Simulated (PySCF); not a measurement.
The multiplicity was assumed; other spin states weren't computed. The geometry has C4h symmetry (within 0.05 Å) and had no frequency check at the DFT level, so a distortion to lower symmetry isn't ruled out.

B3LYP has the VWN-RPA correlation part, as in Gaussian. Excitations are Tamm–Dancoff values on a coarser integration grid. The basis has no diffuse functions, so Rydberg states are missing or too high.

# Cl2CoH12N4 (charge +1) (charge 1, multiplicity 1)

Method: PySCF with B3LYP-D3(BJ)/def2-TZVP // PBE-D3(BJ)/def2-SVP.

```yaml
HOMO: -11.05 eV
LUMO: -6.56 eV
HOMO–LUMO gap: 4.49 eV
S1 excitation (TDA): 2.13 eV
S1 oscillator strength: 0.000
T1 excitation (TDA): 1.49 eV
S1–T1 gap (TDA): 0.64 eV
charge on the central atom (Mulliken): 0.16 e
charge on the central atom (meta-Löwdin): 1.00 e
total_energy: -2529.6260 Ha
cost: very roughly 50 core-minutes
```

Bonded distances (Å): Co1–N2 1.965, Co1–N6 1.965, Co1–N10 1.965, Co1–N14 1.965, Co1–Cl18 2.240, Co1–Cl19 2.240, N2–H3 1.034, N2–H4 1.034, N2–H5 1.031, N6–H7 1.034, N6–H8 1.031, N6–H9 1.034, N10–H11 1.034, N10–H12 1.031, N10–H13 1.034, N14–H15 1.034, N14–H16 1.031, N14–H17 1.034. Angles (°): N2–Co1–N6 180.0, N2–Co1–N10 90.0, N2–Co1–N14 90.0, N2–Co1–Cl18 90.0, N2–Co1–Cl19 90.0, N6–Co1–N10 90.0, N6–Co1–N14 90.0, N6–Co1–Cl18 90.0, N6–Co1–Cl19 90.0, N10–Co1–N14 180.0, N10–Co1–Cl18 90.0, N10–Co1–Cl19 90.0, N14–Co1–Cl18 90.0, N14–Co1–Cl19 90.0, Cl18–Co1–Cl19 180.0, Co1–N2–H3 110.3, Co1–N2–H4 110.2, Co1–N2–H5 114.7, H3–N2–H4 110.5, H3–N2–H5 105.5, H4–N2–H5 105.5, Co1–N6–H7 110.2, Co1–N6–H8 114.7, Co1–N6–H9 110.2, H7–N6–H8 105.5, H7–N6–H9 110.5, H8–N6–H9 105.5, Co1–N10–H11 110.2, Co1–N10–H12 114.7, Co1–N10–H13 110.2, H11–N10–H12 105.5, H11–N10–H13 110.5, H12–N10–H13 105.5, Co1–N14–H15 110.2, Co1–N14–H16 114.7, Co1–N14–H17 110.2, H15–N14–H16 105.5, H15–N14–H17 110.5, H16–N14–H17 105.5.
Charge +1, spin multiplicity 1.
